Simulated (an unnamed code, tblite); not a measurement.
Removing and adding an electron: MoO2(OtBu)2 (C8H18MoO4). The state is a singlet with charge 0. Geometry: PBE-D4/def2-SVP. The unnamed code, gas phase; energy differences of separate SCF runs; the oxidised species was run as a doublet alone; the reduced species was run as a doublet alone.

```xyz
31

Mo    0.755   -0.292    0.129
O     1.572   -0.958    1.474
O     1.863   -0.324   -1.170
O     0.218    1.459    0.484
C     0.798    2.780    0.621
C     1.374    3.193   -0.737
C    -0.356    3.696    1.045
C     1.886    2.717    1.700
H     1.831    4.201   -0.676
H     2.154    2.477   -1.065
H     0.578    3.216   -1.507
H    -1.159    3.683    0.283
H     0.001    4.739    1.162
H    -0.783    3.359    2.010
H     2.705    2.035    1.395
H     1.465    2.348    2.656
H     2.321    3.722    1.873
O    -0.759   -1.304   -0.275
C    -1.125   -2.666   -0.607
C    -0.698   -3.575    0.551
C    -2.648   -2.655   -0.778
C    -0.418   -3.046   -1.913
H    -0.982   -4.626    0.345
H     0.400   -3.535    0.701
H    -1.186   -3.259    1.495
H    -3.140   -2.333    0.162
H    -3.016   -3.667   -1.039
H    -2.941   -1.954   -1.584
H     0.684   -3.000   -1.793
H    -0.706   -2.353   -2.727
H    -0.691   -4.077   -2.217
```

In the def2 sets Mo takes a core potential; there is no spin–orbit coupling. The xTB rows come from tblite. HOMO above LUMO, or a gap near zero within one spin, warns that the state may not be the lowest or that an electron is smeared out.

```csv
level,−HOMO (eV),vertical IE (eV),−LUMO (eV),vertical EA (eV),HOMO–LUMO gap (eV),IE − EA (eV),remarks
PBE-D4/def2-SVP,6.72,9.21,2.51,-0.27,4.21,9.49,"HOMO above zero (-1 doublet), gap within one spin near zero (+1 doublet)"
PBE0-D4/def2-SVP,8.36,9.99,1.91,0.21,6.44,9.78,HOMO above zero (-1 doublet)
```

Question: Estimate the rows for GFN1-xTB, GFN2-xTB.

Answer: 
```
   level  −HOMO (eV)  vertical IE (eV)  −LUMO (eV)  vertical EA (eV)  HOMO–LUMO gap (eV)  IE − EA (eV)
GFN1-xTB       12.25             14.54        7.25              4.53                5.00         10.01
GFN2-xTB       10.86             13.45        6.89              4.00                3.96          9.45
```

Relaxing the oxidised species (PBE-D4/def2-SVP) changes its energy by -0.16 eV at PBE-D4/def2-SVP, so the adiabatic ionisation energy to this nearest minimum is 9.06 eV. At PBE0-D4/def2-SVP it is 9.68 eV.  Relaxing the reduced species (PBE-D4/def2-SVP) changes its energy by -0.95 eV at PBE-D4/def2-SVP, so the adiabatic electron affinity to this nearest minimum is 0.68 eV. At PBE0-D4/def2-SVP it is 1.01 eV. The highest occupied level of the relaxed charge -1 doublet lies above zero (up to 1.17 eV). By energy differences its removal costs 0.68 eV (each at its own geometry, to the charge 0 singlet, at PBE-D4/def2-SVP); self-interaction error and the lack of diffuse functions both raise the level.     A HOMO above zero means that the electron is unbound at that level or that self-interaction error raises the level; the energy of removing that electron tells which. Raw xTB energy differences between charge states are shifted by several eV; the methods need an empirical correction for them. Sets without diffuse functions give affinities that are too small. A negative affinity means that the extra electron isn't bound; its size then hangs on the basis.

Wall time of the runs with 31 atoms in the input: PBE-D4/def2-SVP single point in the unnamed code (5 runs), 7.5 to 48 s each on 4 threads; PBE0-D4/def2-SVP single point in the unnamed code (3 runs), 16 to 59 s each on 4 threads. They ran on Arm Neoverse V1. The hosts were shared, so the times are rough. The unnamed code was a development build.
